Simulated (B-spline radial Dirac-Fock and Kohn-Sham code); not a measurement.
Scattering functions of Rf⁷³⁺

System: the Rf⁷³⁺ ion, 1s2 2s2 2p6 3s2 3p6 3d10 4s2 4p1 (predicted ground configuration).

The run's input, task.json:

```json
{"items": [{
  "Z": 104,
  "q": 73,
  "cfg": [[1, 0, 2], [2, 0, 2], [2, 1, 6], [3, 0, 2], [3, 1, 6], [3, 2, 10], [4, 0, 2], [4, 1, 1]],
  "A": 267,
  "rrms": 5.9532,
  "do": ["scatter"],
  "s": [0.0, 0.05, 0.1, 0.15, 0.2, 0.25, 0.3, 0.35, 0.4, 0.45, 0.5, 0.6, 0.7, 0.8, 0.9, 1.0, 1.1, 1.2, 1.4, 1.6, 1.8, 2.0, 2.5, 3.0, 3.5, 4.0, 5.0, 6.0],
  "pz": [0, 0.1, 0.2, 0.3, 0.4, 0.5, 0.6, 0.8, 1.0, 1.2, 1.4, 1.6, 1.8, 2.0, 2.5, 3.0, 4.0, 5.0, 7.0, 10.0, 15.0, 20.0, 30.0, 40.0, 60.0, 100.0],
  "hv_scatter": [2000, 5000, 8047.8, 10000, 17479.3, 20000, 100000, 1000000]
}]}
```

Run with: `python xray_run.py task.json out`

Method: Dirac-Fock orbitals of the configuration average with a finite nucleus. Computed with a B-spline atomic structure program. f₀ is the Fourier transform of the spherical electron density, S the Waller-Hartree incoherent function, and s = sin θ/λ. The electron scattering factor follows from the Mott-Bethe formula f_e = 0.023934 Å⁻¹·(Z − f₀)/s².

```
s (Å⁻¹)      f₀       S  f_e (Å)
      0  31.000   0.000        –
   0.05  30.991   0.010  698.963
    0.1  30.962   0.041  174.809
   0.15  30.915   0.093   77.743
    0.2  30.849   0.165   43.770
   0.25  30.765   0.256   28.045
    0.3  30.663   0.366   19.503
   0.35  30.543   0.495   14.352
    0.4  30.405   0.641   11.009
   0.45  30.251   0.803    8.717
    0.5  30.080   0.980    7.077
    0.6  29.692   1.377    4.940
    0.7  29.244   1.821    3.651
    0.8  28.744   2.303    2.814
    0.9  28.196   2.814    2.240
      1  27.607   3.345    1.828
    1.1  26.983   3.888    1.523
    1.2  26.330   4.436    1.291
    1.4  24.962   5.531    0.965
    1.6  23.548   6.599    0.752
    1.8  22.127   7.630    0.605
      2  20.730   8.620    0.498
    2.5  17.474  10.927    0.331
      3  14.670  13.001    0.238
    3.5  12.333  14.833    0.179
      4  10.427  16.449    0.140
      5   7.725  19.204    0.092
      6   6.169  21.444    0.065
```

f₀ starts at the number of electrons, 31, and has fallen to half at s ≈ 2.85 Å⁻¹. The sum of ⟨r²⟩ over the electrons is 0.5134 bohr². For an ion f_e diverges as s goes to zero, because of the net charge.
